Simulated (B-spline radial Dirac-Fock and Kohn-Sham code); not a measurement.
**How the binding energies of Ac⁴⁴⁺ add up**

System: the Ac⁴⁴⁺ ion in the configuration [Kr] 4d9; nuclear rms radius 5.6697 fm (A = 227).

Model: Dirac-Fock (average of configuration) total-energy differences with a finite nucleus, the Breit interaction including its frequency dependence, and self-energy and vacuum-polarisation corrections. Program: a radial finite-basis atomic code. The model has no electron correlation. Energies are counted from the vacuum level. Subshells whose hole state is unreliable or did not converge are left out.

All terms are in eV, carry their sign (relaxation lowers the binding energy) and add up to the binding energy; ⟨r⟩ is the mean radius of the orbital in the initial state.

```csv
subshell,−ε (Koopmans),relaxation,Breit,self-energy,vacuum polarisation,binding energy,⟨r⟩ (bohr)
K (1s),109503.1,-71.99,-428.93,-298.80,71.18,108774.5,0.014
L1 (2s),21999.2,-31.82,-53.38,-47.75,10.90,21877.2,0.059
L2 (2p1/2),21233.4,-37.27,-87.50,-3.43,1.11,21106.3,0.048
L3 (2p3/2),17980.4,-31.96,-48.57,-4.30,-0.33,17895.3,0.058
M1 (3s),7026.7,-9.72,-11.16,-11.39,2.57,6997.0,0.153
M2 (3p1/2),6684.3,-10.84,-18.27,-1.11,0.29,6654.3,0.144
M3 (3p3/2),5920.1,-9.03,-9.75,-1.17,-0.10,5900.0,0.161
M4 (3d3/2),5381.2,-11.39,-8.19,0.73,-0.11,5362.2,0.140
N1 (4s),3052.3,-1.71,-3.36,-3.50,0.79,3044.5,0.317
N2 (4p1/2),2896.1,-1.84,-5.38,-0.33,0.09,2888.6,0.313
N3 (4p3/2),2661.0,-1.50,-2.79,-0.36,-0.03,2656.3,0.339
"N4,5 (4d)",2387.1,-1.62,-1.75,0.14,-0.03,2383.9,0.336
```

For the deepest level, K (1s), the Breit terms make up -0.394 % of the binding energy, QED -0.209 % and orbital relaxation -0.066 %.

Spin-orbit splittings: 2p 3211.1 eV, 3p 754.3 eV, 4p 232.3 eV.

Going to the tabulated ground configuration of the next ion removes an electron from N4,5 (4d), computed at 2383.9 eV. NIST lists 2362 ± 4 eV as the ionisation energy of this species (theoretical), -21.86 eV from the computed value. Where a p, d or f shell is open in either ion the computed value averages over both j values and all terms, while the table refers to the lowest levels; that difference holds spin-orbit splitting (largest in heavy or highly charged ions), term energies where several electrons share open shells, and correlation, and it can reach 10 % or more.
